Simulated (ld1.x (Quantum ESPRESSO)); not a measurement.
iron (Fe): excitation energies, all-electron against TM

Fe, norm-conserving Troullier–Martins (Kleinman–Bylander form), made with ld1.x (Quantum ESPRESSO) 7.5 (PBE, fully relativistic). Core [Ar], reference 3d6 4s2 4p0. Waves: 4s (bound): rc 2.55 bohr; 4p (bound, empty): rc 3.50 bohr; 3d (bound): rc 1.15 bohr. Local part: all-electron potential smoothed inside 3.05 bohr (lloc = -1). Core correction: Bessel-smoothed model core inside 1.15 bohr.

Open shells are filled in proportion to 2j + 1 (rel_dist='average').

Energies are relative to the spin-unpolarised reference configuration 3d6 4s2 4p0; without spin polarisation the order of configurations can differ from experiment. Not all tests gave a result: 4 of 7 tests not solved or not reliable.

| valence configuration | charge | ΔE all-electron (eV) | error AE − PS (meV) |
| --- | --- | --- | --- |
| 3d5 4s0 4p0 | +3 | 59.155 | -479 |
| 3d6 4s0 4p1 | +1 | 13.783 | -6.6 |
| 3d7 4s0 4p0 | +1 | 6.636 | -361 |

Timing: the calculation behind this needed 2.3 s of wall time on one thread (processor not recorded).
